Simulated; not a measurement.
Values are calculated unless marked as measured or tabulated.
Task: These are the eigenvalues of the occupied orbitals of an atom or ion with whole-number occupations (hartree). Code: a radial shooting solver on a logarithmic mesh with Libxc functionals. Model: Dirac Kohn-Sham, SOGGA, spin-unpolarised, spherical densities, point nucleus.

orbital  eigenvalue
1s1/2     -4506.292
2s1/2     -865.0255
2p1/2     -835.2150
2p3/2     -678.5324
3s1/2     -234.7658
3p1/2     -221.2769
3p3/2     -184.9159
3d3/2     -163.8536
3d5/2     -156.5630
4s1/2     -74.99889
4p1/2     -68.88685
4p3/2     -59.21114
4d3/2     -49.56331
4d5/2     -47.78455
4f5/2     -35.09986
4f7/2     -34.62036
5s1/2     -30.85299
5p1/2     -28.33132
5p3/2     -25.61713
5d3/2     -21.75108
5d5/2     -21.27573

Which element is it, and in what charge state? The configuration may be excited. Open shells, if any, are shared by 2j + 1.

Result: Z = 94, plutonium, charge +23: Pu23+ in [Xe] 4f14 5d3. The list shows which subshells hold electrons but not how many an open one holds; the 1s level, -4506.3 hartree, gives Z - s = 94.9 by -(Z - s)^2/2, which with screening and relativity narrows Z to a few neighbours, and the depths of the outer levels then fix element, charge and occupations together.

Time and hardware: the calculation behind this took 0.17 s of wall time on one thread of AMD EPYC 7R43. The host was shared, so the time is rough.
